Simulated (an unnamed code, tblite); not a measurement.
Series SiX4: gap (eV) at several levels, gas phase, relaxed structures; the unnamed code, xTB through tblite. A dash marks a value that wasn't run or was left out as unsound. The structures are stationary points that may keep the symmetry of their start.

| species | state | geometry | GFN1-xTB | GFN2-xTB | LDA (SPW92)/def2-TZVP | PBE-D4/def2-TZVP | r2SCAN-D4/def2-TZVP | PBE0-D4/def2-TZVP |
| --- | --- | --- | --- | --- | --- | --- | --- | --- |
| SiCl4 | singlet | PBE-D4/def2-SVP | 7.94 | 6.81 | 5.98 | 6.10 | 6.84 | 8.54 |
| SiF4 | singlet | PBE-D4/def2-SVP | 10.01 | 10.57 | 9.38 | 9.46 | 10.62 | 12.73 |
| SiH4 | singlet | PBE0-D4/def2-TZVP | 7.40 | 6.61 | 8.58 | 8.74 | 9.57 | 10.93 |
| Si(NH2)4 (SiN4H8) | singlet | r2SCAN-D4/def2-SVP | 7.06 | 7.65 | 5.35 | 5.32 | 6.34 | 7.59 |
| Si(NCO)4 (SiC4N4O4) | singlet | r2SCAN-D4/def2-SVP | 5.81 | 5.59 | – | 6.15 | 6.75 | 8.52 |
| Si(vinyl)4 (C8H12Si) | singlet | r2SCAN-D4/def2-SVP | 3.87 | 3.91 | 4.43 | 4.53 | 4.91 | 6.59 |

**Question.** Estimate the rows for Si(OH)4 (SiO4H4) (singlet, PBE-D4/def2-SVP geometry); Si(SiH3)4 (Si5H12) (singlet, PBE-D4/def2-SVP geometry).

**Answer.** 
```tsv
species	state	geometry	GFN1-xTB	GFN2-xTB	LDA (SPW92)/def2-TZVP	PBE-D4/def2-TZVP	r2SCAN-D4/def2-TZVP	PBE0-D4/def2-TZVP
Si(OH)4 (SiO4H4)	singlet	PBE-D4/def2-SVP	9.46	10.08	6.78	6.75	7.85	9.45
Si(SiH3)4 (Si5H12)	singlet	PBE-D4/def2-SVP	3.68	3.89	–	5.78	6.24	7.61
```

Over the 6 species that have every level, the mean is 7.62 at GFN1-xTB, 7.61 at GFN2-xTB, 6.75 at LDA (SPW92)/def2-TZVP, 6.82 at PBE-D4/def2-TZVP, 7.69 at r2SCAN-D4/def2-TZVP, 9.31 at PBE0-D4/def2-TZVP. Orbital gaps grow with the share of exact exchange and aren't one observable across functionals.
